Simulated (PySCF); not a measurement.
Work out the structure from these simulated measurements.

Formula: C5H7ClO.

| Item | Value |
| --- | --- |
| 1H NMR | chemical shifts (computed TMS as zero) by class: 4.93 (1 H), 4.17 (2 H), 2.22 (2 H), 1.65 (2 H) ppm [GIAO PBE0/pcSseg-1] |
| Polarisability | 75.0 au [PBE0/def2-SVPD] |
| Rotational structure | rotational constants A, B, C: 4.938, 1.538, 1.223 GHz [GFN2-xTB] |
| Dipole | 3.06 D [PBE0/def2-SVPD] |
| UV, first state | lowest singlet excitation: 5.85 eV (212 nm, f = 0.011) [TDDFT PBE0/def2-SVPD] |
| Triplet | lowest triplet excitation (Tamm–Dancoff): 4.19 eV [TDA PBE0/def2-SVPD] |
| 13C NMR | chemical shifts (computed TMS as zero) by class: 156.7 (1 C), 101.4 (1 C), 70.8 (1 C), 26.1 (1 C), 24.9 (1 C) ppm [GIAO PBE0/pcSseg-1] |

The electronic properties come from PySCF, for the isolated species, density fitting. Levels stand in brackets. Isolated species at its GFN2-xTB geometry (one conformer only). NMR classes are plain means over equivalent atoms (diastereotopic ones count apart unless rotation or inversion swaps them), as if these changed places fast.

Question: Give a SMILES that accounts for the data.

Answer: Numbering: `[Cl:1][C:2]1=[CH:3][CH2:4][CH2:5][CH2:6][O:7]1`. Its formula, C5H7ClO, gives 2 degrees of unsaturation: 1 ring and 1 π bond in the structure found. 5 carbons fall into 5 classes; from least to most shielded: vinylic C–Cl carbon [C2] (156.7 ppm), alkene CH carbon [C3] (101.4 ppm), ring sp3 carbon bound to oxygen [C6] (70.8 ppm), allylic carbon [C4] (26.1 ppm), ring CH2 carbon [C5] (24.9 ppm). Hydrogen classes from least to most shielded: 1 H on an alkene CH carbon, C3 (4.93 ppm), 2 H on an sp3 carbon bound to oxygen, C6 (4.17 ppm), 2 H on an allylic carbon, C4 (2.22 ppm), 2 H on a ring CH2 carbon, C5 (1.65 ppm). The optimised geometry has point group C1 and is an asymmetric top. Structure: `ClC1=CCCCO1`. Computed isomers that give other values at the same levels: `C=CCOC(=C)Cl` (13C chemical shifts (computed TMS as zero) by class: 158.8 (1 C), 143.1 (1 C), 123.3 (1 C), 90.4 (1 C), 75.8 (1 C) ppm); `CC(C)=CC(=O)Cl` (13C chemical shifts (computed TMS as zero) by class: 178.6 (1 C), 173.2 (1 C), 128.1 (1 C), 31.1 (1 C), 26.5 (1 C) ppm); `CC(C)(Cl)C=C=O` (13C chemical shifts (computed TMS as zero) by class: 204.1 (1 C), 73.8 (1 C), 37.2 (1 C), 37.1 (2 C) ppm). The assignments are read from this structure; whether some other isomer fits the data as well wasn't checked.

Wall times with 14 atoms in the input: TDDFT PBE0/def2-SVPD, 29 s; PBE0/pcSseg-1 NMR shielding (4 runs), 18 to 76 s each. They ran on one thread of various Arm Neoverse and Intel Xeon processors (where recorded). This isn't a like-for-like benchmark. Some hosts were shared with other jobs.
